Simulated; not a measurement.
Values are calculated unless marked as measured or tabulated.
Rb+, 36 electrons, occupied as [Ar] 3d10 4s2 4p4 5s2 (not the ground configuration). Level of theory: Dirac Kohn-Sham, LDA (Slater exchange, Perdew-Wang correlation), spin-unpolarised, spherical densities, finite nucleus; open shells are shared between the two j in proportion to 2j + 1; Fermi nuclear charge, rms radius 4.2036 fm (a radial shooting solver on a logarithmic mesh with Libxc functionals).

Spin-orbit splittings of the eigenvalues, e(l+1/2) - e(l-1/2), with zeta = 2 splitting/(2l+1) and mean radii in bohr:

| shell | occ. | splitting (eV) | zeta (eV) | <r> j=l-1/2 | <r> j=l+1/2 |
|---|---|---|---|---|---|
| 2p | 6 | 60.68 | 40.45 | 0.1524 | 0.1564 |
| 3p | 6 | 9.148 | 6.099 | 0.5120 | 0.5225 |
| 3d | 10 | 1.557 | 0.6228 | 0.5222 | 0.5260 |
| 4p | 4 | 1.063 | 0.7087 | 1.580 | 1.611 |
| 4d | 0 | 0.07777 | 0.03111 | 2.522 | 2.538 |
| 4f | 0 | 0.00004927 | 0.00001408 | 8.922 | 8.923 |
| 5p | 0 | 0.1376 | 0.09172 | 4.447 | 4.512 |

The run behind this took 0.16 s of wall time on one thread (processor not recorded).
